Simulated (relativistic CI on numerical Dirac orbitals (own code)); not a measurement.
## What each ingredient does to the levels of Rn⁶⁷⁺

Base calculation: Dirac-Coulomb-Breit CI, orbitals from a KLI potential per configuration, model QED (radiative potential, 1s self-energy scaled to tabulated hydrogen-like ionisation energies), unscaled Slater integrals.

CI space (outside the closed core [Ne]): 3s2 3p6 3d, 3s2 3p5 3d2, 3s 3p6 3d2, 3s2 3p6 4s, 3s2 3p6 4p, 3s2 3p6 4d, 3s2 3p5 3d 4s, 3s2 3p6 4f, 3s2 3p5 3d 4p, 3s2 3p5 3d 4d, 3s2 3p5 3d 4f, 3s 3p6 3d 4s, 3p6 3d2 4p, 3s 3p6 3d 4p, 3s2 3p6 5s, 3s 3p6 3d 4d, 3s2 3p6 5p, 3s 3p6 3d 4f, 3s2 3p6 5d, 3s2 3p6 5f, 3s2 3p6 5g, 3p6 3d3, 3p5 3d4, 3p5 3d3 4s, 3p6 3d2 4s, 3p5 3d2 4s2, 3p6 3d2 4d, 3p5 3d3 4d, 3p5 3d2 4s 4d. Double excitations out of closed p, d and f shells are left out; levels of such configurations are missing from the list, as are those of other unlisted configurations, and high levels can miss mixing partners. These lack a partner that the ground configuration has and come out too high: 3s2 3p5 3d 4p, 3s2 3p5 3d 4f.

Variants: (1) non-relativistic limit; (2) only the first 3 configurations. Shifts of the energy above 3s2 3p6 3d 2D_3/2, in eV, for the lowest level and the first level of each name with at least 55 % of one term (blank where a level changes its place among those of its configuration and J or its character, or is not in the variant):

| Level | Base | Δ(1) | Δ(2) |
| --- | --- | --- | --- |
| 3s2 3p6 3d 2D_3/2 | 0.00 | 0.00 | 0.00 |
| 3s2 3p6 3d 2D_5/2 | 156.03 | -156.03 | 0.00 |
| 3s2 3p5 3d2 4D°_1/2 | 314.00 | -47.00 | -0.94 |
| 3s2 3p5 3d2 4G°_9/2 | 462.63 | -182.41 | -0.79 |
| 3s2 3p5 3d2 2H°_11/2 | 475.78 |  | -0.74 |
| 3s2 3p5 3d2 2G°_9/2 | 497.66 |  | -0.89 |
| 3s2 3p5 3d2 2F°_5/2 | 529.17 |  | -0.57 |
| 3s2 3p5 3d2 2P°_1/2 | 536.65 | -235.05 | -0.86 |
| 3s2 3p5 3d2 4G°_11/2 | 617.91 |  | -0.75 |
| 3s 3p6 3d2 4F_3/2 | 1310.54 | -801.05 | -0.49 |
| 3s 3p6 3d2 4F_7/2 | 1462.61 | -953.12 | -0.56 |
| 3s 3p6 3d2 4P_3/2 | 1475.83 | -948.45 | -0.51 |
| 3s 3p6 3d2 2G_9/2 | 1482.70 |  | -0.54 |
| 3s 3p6 3d2 2F_5/2 | 1486.67 |  | -0.63 |
| 3s 3p6 3d2 2G_7/2 | 1493.50 |  | -0.57 |
| 3s 3p6 3d2 2P_1/2 | 1503.43 | -945.28 | -0.18 |
| 3s 3p6 3d2 4F_9/2 | 1620.35 |  | -0.55 |

At this charge energies of transitions that change n are usually good to better than 1 %, and those within a shell (Δn = 0) to a few per cent.

Ionisation energy from the two ground configurations alone: base 7795.65 eV. The NIST ASD value (theoretical) is 7800 eV.

LS names give the leading component of a level, which can be under half, so a name can repeat, a term be missing and a line seem to break the LS rules.

Timing: 3 timed runs behind this took 0.08 to 2.2 s of wall time each, on one thread of Intel Xeon 6975P-C (Granite Rapids). The hosts were shared, so the times are rough.
